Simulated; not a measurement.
AlGeH3INO (`[NH2][Ge]1([I])[O][AlH]1`). Charge 0, multiplicity 1. I takes the def2 core potential.

```tsv
atom	x (Å)	y (Å)	z (Å)
N1	-1.0554	-1.4227	0.2430
Ge2	-0.3632	0.2610	0.2616
I3	-0.6972	1.0214	2.6625
O4	1.4586	0.2379	-0.2147
Al5	0.9283	1.4272	-1.3061
H6	-1.1875	-1.8346	1.1560
H7	-0.5667	-2.0640	-0.3674
H8	1.4831	2.3737	-2.4348
```

Q: List the harmonic frequencies (cm⁻¹, unscaled) at PBE0-D4/def2-TZVP. (An estimate is asked.)

A: Computed: 71, 84, 139, 167, 210, 234, 367, 420, 422, 475, 604, 715, 854, 876, 1555, 1963, 3553, 3662.

Q: Is this a minimum?

A: Yes, all 18 modes are real.

Q: Give the ideal-gas thermochemistry at 298.15 K and 1 bar (rigid rotor, harmonic oscillator; point group C1, symmetry number 1).

A: Zero-point energy 97.9 kJ/mol; H(298) − E = 122.1 kJ/mol; entropy 393.8 J/(mol·K), of which translation 178.2, rotation 124.6, vibration 91.0; G(298) − E = 4.7 kJ/mol. Modes under 100 cm⁻¹ are hindered rotations or soft bends, so the harmonic entropy is rough.

Q: And at 400, 500, 600, 800 and 1000 K?

A: 
```tsv
T (K)	H − E (kJ/mol)	S (J/mol/K)	G − E (kJ/mol)
400	134.7	430.0	-37.3
500	148.0	459.7	-81.8
600	162.1	485.3	-129.1
800	191.6	527.8	-230.6
1000	222.6	562.3	-339.7
```

Q: Rotational constants (cm⁻¹)?

A: 0.0994, 0.02524, 0.02143.

Wall-clock times of runs on this molecule (8 atoms): PBE0-D4/def2-TZVP relaxation, 3.3 min; PBE0-D4/def2-TZVP vibrational analysis, 3.6 min. They ran on 4 threads (processor not recorded). The program was a development build.
